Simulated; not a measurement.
What each rung costs, and what it gives

Saddle point of CH9ClSi2, singlet (CH₈Si₂ ([CH3][SiH2][SiH3]) + HCl → CH₅ClSi ([CH3][SiH2][Cl]) + SiH₄; bonds formed: Si1–Cl7, Si2–H6; bonds broken: Si1–Si2, H6–Cl7), PBE0-D4/def2-TZVP structure:

Si1  (-0.812, 0.209, -0.018)
Si2  (0.821, -1.479, 1.008)
H3  (-1.205, -1.171, -0.492)
H4  (-1.904, 0.626, 0.878)
C5  (-0.348, 1.162, -1.537)
H6  (0.532, 0.235, 1.043)
Cl7  (0.622, 1.961, 1.369)
H8  (1.964, -1.254, 1.926)
H9  (-0.220, -2.319, 1.642)
H10  (1.282, -2.019, -0.292)
H11  (-0.473, 2.231, -1.364)
H12  (-0.961, 0.833, -2.381)
H13  (0.701, 0.985, -1.781)
(Å)

Barriers are electronic and count from the start structure reached by relaxing down the imaginary mode.

Program: an electronic-structure code. Basis: as named in each row. Cores are frozen in the correlated methods. B3LYP uses VWN-RPA correlation. Extrapolation: Hartree–Fock as exp(−7.88 √X), correlation as X^−2.97.

Times are rough, for one single point on 8 threads of a shared host (Intel Xeon Platinum 8259CL).

The estimate by CCSD(T) at an estimated basis limit (MP2 extrapolated from triple and quadruple zeta, plus CCSD(T) − MP2 in triple zeta) is 151.3 kJ/mol.

```
      method       basis  time (s)  barrier (kJ/mol)  method less estimate
          HF      STO-3G   under 1             335.3                 184.0
      PBE-D4      STO-3G   under 1             200.1                  48.8
       SPW92    def2-SVP   under 1             111.9                 -39.5
      PBE-D4    def2-SVP   under 1             133.7                 -17.6
    B3LYP-D4       6-31G   under 1             180.0                  28.7
     PBE0-D4    def2-SVP   under 1             151.4                   0.0
       SPW92  def2-TZVPP         1              98.4                 -52.9
      PBE-D4  def2-TZVPP         1             121.0                 -30.4
     BLYP-D4  def2-TZVPP         1             132.2                 -19.1
     CCSD(T)    def2-SVP         2             198.5                  47.1
    B3LYP-D4  def2-TZVPP         2             144.7                  -6.7
    BHLYP-D4  def2-TZVPP         2             161.7                  10.4
     PBE0-D4  def2-TZVPP         2             136.8                 -14.5
   r2SCAN-D4  def2-TZVPP         2             127.4                 -23.9
CAM-B3LYP-D4  def2-TZVPP         2             155.9                   4.5
     wB97M-V    def2-SVP         3             163.6                  12.2
  r2SCAN0-D4  def2-TZVPP         3             139.4                 -11.9
  RPA on PBE  def2-TZVPP         3             164.9                  13.5
      B2PLYP  def2-TZVPP         4             153.9                   2.6
    PBE-QIDH  def2-TZVPP         4             149.3                  -2.0
      B97M-V  def2-TZVPP         4             146.0                  -5.3
     wB97X-V  def2-TZVPP         5             157.4                   6.1
     wB97M-V  def2-TZVPP         5             147.4                  -3.9
         MP2  def2-QZVPP        15             145.0                  -6.4
     CCSD(T)  def2-TZVPP        54             163.0                  11.7
```

All methods are single points on the PBE0-D4 structures.

No T1 diagnostic of these runs exceeds 0.013.

Labels in which every atom is bracketed show which atoms are joined, not bond orders.
